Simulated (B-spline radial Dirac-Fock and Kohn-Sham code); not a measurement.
Elastic scattering of 126 keV electrons by neutral lawrencium

Level of theory: relativistic (Dirac) partial waves in the static field of the Dirac-Fock atom with Furness-McCarthy exchange, without polarisation or absorption potentials; a radial B-spline solver.

| θ (°) | dσ/dΩ (a₀²/sr) | Sherman function |
| --- | --- | --- |
| 0 | 1630 | 0.000 |
| 0.5 | 538 | 0.000 |
| 1 | 188 | 0.000 |
| 2 | 42.5 | 0.000 |
| 4 | 5.50 | 0.000 |
| 8 | 0.601 | 0.000 |
| 12 | 0.159 | -0.001 |
| 16 | 0.0598 | -0.001 |
| 24 | 0.0139 | 0.010 |
| 32 | 0.00493 | 0.041 |
| 45 | 0.00152 | 0.095 |
| 60 | 0.000671 | 0.050 |
| 75 | 0.000407 | -0.124 |
| 90 | 0.000287 | -0.341 |
| 105 | 0.000220 | -0.523 |
| 120 | 0.000180 | -0.619 |
| 135 | 0.000155 | -0.602 |
| 150 | 0.000140 | -0.473 |
| 165 | 0.000133 | -0.259 |
| 180 | 0.000130 | 0.000 |

Q: What integrated cross sections go with this distribution?

A: The total elastic cross section is 0.983 a₀², the first transport cross section 0.00585 a₀² and the second, weighted with (3/2) sin²θ, 0.0121 a₀². The mean deflection is ⟨1 − cos θ⟩ = 0.00596, and 0.12 % of the collisions scatter beyond 90°.

Values without a named source are computed, but for edge energies of neutral atoms, which are taken from tables.
